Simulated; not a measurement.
Pu63+, configuration [Ar] 3d10 4s2 4p1 (the NIST ground configuration). Calculated with a radial shooting solver on a logarithmic mesh with Libxc functionals: scalar-relativistic Kohn-Sham, PBE, spin-unpolarised, spherical densities, point nucleus.

Unscreened Slater integrals over Kohn-Sham orbitals (hartree).

F0(4p,4p): 3.0948
F2(4p,4p): 1.5961
F0(4p,4s): 3.1590
G1(4p,4s): 2.1045
F0(4p,3d): 3.9035
F2(4p,3d): 1.1651
G1(4p,3d): 0.37622
G3(4p,3d): 0.38488
F0(4p,3p): 3.8374
F2(4p,3p): 1.2395
G0(4p,3p): 0.34179
G2(4p,3p): 0.40900
F0(4s,4s): 3.2313
F0(4s,3d): 4.0235
G2(4s,3d): 0.40502
F0(4s,3p): 3.9528
G1(4s,3p): 0.41772
F0(3d,3d): 6.9238
F2(3d,3d): 3.5570
F4(3d,3d): 2.2957
F0(3d,3p): 6.4818
F2(3d,3p): 3.1160
G1(3d,3p): 3.3812
G3(3d,3p): 2.2462
F0(3p,3p): 6.2317
F2(3p,3p): 3.1043

Derived for the open shells (J is the average intra-shell exchange parameter used in DFT+U). 4p: J = F2/5 = 0.3192 hartree.

Run time: the calculation behind this took 0.14 s of wall time on one thread (processor not recorded).
